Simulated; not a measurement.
Intended: C₂H₂N (SMILES [CH2-]C#N), charge -1, singlet, at a GFN2-xTB geometry (a gas-phase anion, which may not be bound at this level), MP2/6-31G.

The input:
Input:
```yaml
crystal:
  periodic: [false, false, false]
  atoms:
    - {symbol: C, position_ang: [0.00239539, -0.05738577, -1.17430271]}
    - {symbol: C, position_ang: [-0.00030500, -0.00940597, 0.17345626]}
    - {symbol: N, position_ang: [-0.00297384, 0.15282315, 1.34104101]}
    - {symbol: H, position_ang: [0.92298158, -0.33199703, -1.68935248]}
    - {symbol: H, position_ang: [-0.91470705, -0.33701456, -1.69285587]}
basis:
  gaussian:
  orbitals: 6-31G
total_charge: -1
magnetization: {spin_polarized: false}
correlation: {method: mp2}
```

It wrote (shortened):

```
Error: YAML parse error: error: line 10 column 11: `gaussian:` is empty; name the basis at `orbitals`, or remove the key
  --> <input>:10:11
   |
 8 |     - {symbol: H, position_ang: [-0.91470705, -0.33701456, -1.69285587]}
 9 | basis:
10 |   gaussian:
   |           ^ `gaussian:` is empty; name the basis at `orbitals`, or remove the key
11 |   orbitals: 6-31G
12 | total_charge: -1
   |
```

### Question
Why isn't this the intended calculation, and what should change?

### Answer
The block under gaussian lost its indent. The program stops before any SCF cycle: `Error: YAML parse error: error: line 10 column 11: 'gaussian:' is empty; name the basis at 'orbitals', or remove the key`. Mend: indent orbitals under gaussian.
```diff
   gaussian:
-  orbitals: 6-31G
+    orbitals: 6-31G
 total_charge: -1
```
The mended run converges to -131.51592 Eh.
